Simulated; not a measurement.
Np I, 93 electrons, occupied as [Rn] 5f2 6d1 7s2 7p2 (not the ground configuration). Calculated with a radial shooting solver on a logarithmic mesh with Libxc functionals: Dirac Kohn-Sham, PBE, spin-unpolarised, spherical densities, finite nucleus; open shells are shared between the two j in proportion to 2j + 1; Fermi nuclear charge, rms radius 5.7436 fm.

Normalised radial functions P(r) = r R(r) (large component), r in bohr:

| r | 7p1/2 |
|---|---|
| 0.001688 | 0.0064 |
| 0.002343 | 0.0089 |
| 0.003253 | 0.0123 |
| 0.004516 | 0.0173 |
| 0.006219 | 0.0240 |
| 0.008633 | 0.0332 |
| 0.01198 | 0.0443 |
| 0.01664 | 0.0554 |
| 0.02309 | 0.0614 |
| 0.03206 | 0.0534 |
| 0.0445 | 0.0218 |
| 0.06129 | -0.0309 |
| 0.08508 | -0.0792 |
| 0.1181 | -0.0676 |
| 0.1639 | 0.0271 |
| 0.2276 | 0.1157 |
| 0.3159 | 0.0542 |
| 0.4386 | -0.1211 |
| 0.604 | -0.1536 |
| 0.8384 | 0.0665 |
| 1.164 | 0.2669 |
| 1.616 | 0.1396 |
| 2.243 | -0.2361 |
| 3.114 | -0.5247 |
| 4.322 | -0.5264 |
| 5.952 | -0.3227 |
| 8.263 | -0.1210 |
| 11.47 | -0.0259 |
| 15.92 | -0.0026 |

7p1/2: eigenvalue -3.726 eV, 5 radial nodes at r = 0.0514, 0.152, 0.351, 0.775, 1.84 bohr, <r> = 4.25 bohr, 90 % of the charge inside 6.21 bohr.

Run time: the calculation behind this needed 0.2 s on one thread (processor not recorded).
